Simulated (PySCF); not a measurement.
C5H10O, SMILES C[C@H](O)C1CC1. Atoms are numbered in the order given.

```xyz
16

C      1.4547    -0.2563     0.9107
C      0.5924    -0.7054    -0.2588
O      1.2144    -0.4068    -1.4906
C     -0.8254    -0.1718    -0.2637
C     -1.5988     0.1730     0.9705
C     -1.1349     1.2666     0.0535
H      2.4655    -0.6697     0.7881
H      1.0574    -0.5998     1.8772
H      1.5479     0.8415     0.9472
H      0.5321    -1.8072    -0.2332
H      1.1287     0.5447    -1.6222
H     -1.4088    -0.5982    -1.0867
H     -2.6635    -0.0725     0.9944
H     -1.1003     0.0831     1.9391
H     -0.3273     1.9125     0.4111
H     -1.8750     1.7827    -0.5635
```
Charge 0, spin multiplicity 1.

Geometry optimised at PBE0-D3(BJ)/def2-SVP. The values are those of a single conformer.

Calculation: PBE/def2-TZVP in PySCF.

Atomic charges (e):

```json
[
 {"atom": "C1", "Löwdin": "___", "IAO": "-0.45", "meta-Löwdin": "-0.37"},
 {"atom": "C2", "Löwdin": "___", "IAO": "0.09", "meta-Löwdin": "0.13"},
 {"atom": "O3", "Löwdin": "___", "IAO": "-0.55", "meta-Löwdin": "-0.53"},
 {"atom": "C4", "Löwdin": "___", "IAO": "-0.15", "meta-Löwdin": "-0.12"},
 {"atom": "C5", "Löwdin": "-0.23", "IAO": "-0.30", "meta-Löwdin": "-0.24"},
 {"atom": "C6", "Löwdin": "-0.24", "IAO": "-0.31", "meta-Löwdin": "-0.26"},
 {"atom": "H7", "Löwdin": "0.13", "IAO": "0.16", "meta-Löwdin": "0.13"},
 {"atom": "H8", "Löwdin": "0.12", "IAO": "0.14", "meta-Löwdin": "0.11"},
 {"atom": "H9", "Löwdin": "0.12", "IAO": "0.13", "meta-Löwdin": "0.10"},
 {"atom": "H10", "Löwdin": "___", "IAO": "0.15", "meta-Löwdin": "0.11"},
 {"atom": "H11", "Löwdin": "0.17", "IAO": "0.35", "meta-Löwdin": "0.33"},
 {"atom": "H12", "Löwdin": "0.15", "IAO": "0.15", "meta-Löwdin": "0.12"},
 {"atom": "H13", "Löwdin": "0.13", "IAO": "0.15", "meta-Löwdin": "0.12"},
 {"atom": "H14", "Löwdin": "0.13", "IAO": "0.15", "meta-Löwdin": "0.12"},
 {"atom": "H15", "Löwdin": "0.13", "IAO": "0.14", "meta-Löwdin": "0.11"},
 {"atom": "H16", "Löwdin": "0.13", "IAO": "0.15", "meta-Löwdin": "0.12"}
]
```

Question: Fill in the missing entries. (The exact figures need the calculation; the answer reports its results.)

Answer: 
- C1, Löwdin: -0.30
- C2, Löwdin: -0.39
- O3, Löwdin: 0.01
- C4, Löwdin: -0.23
- H10, Löwdin: 0.15

Computed Mayer and Wiberg (Löwdin basis) orders of the bonds:
```
bond    Mayer  Wiberg
------  -----  ------
C1–C2    0.98    1.25
C2–O3    1.04    1.55
C2–C4    1.01    1.16
C4–C5    0.93    1.23
C4–C6    0.93    1.22
C5–C6    0.99    1.29
C1–H7    0.97    0.89
C1–H8    0.95    0.89
C1–H9    0.96    0.89
C2–H10   0.93    0.80
O3–H11   0.90    1.01
C4–H12   0.96    0.80
C5–H13   0.95    0.87
C5–H14   0.95    0.86
C6–H15   0.96    0.86
C6–H16   0.95    0.87
```
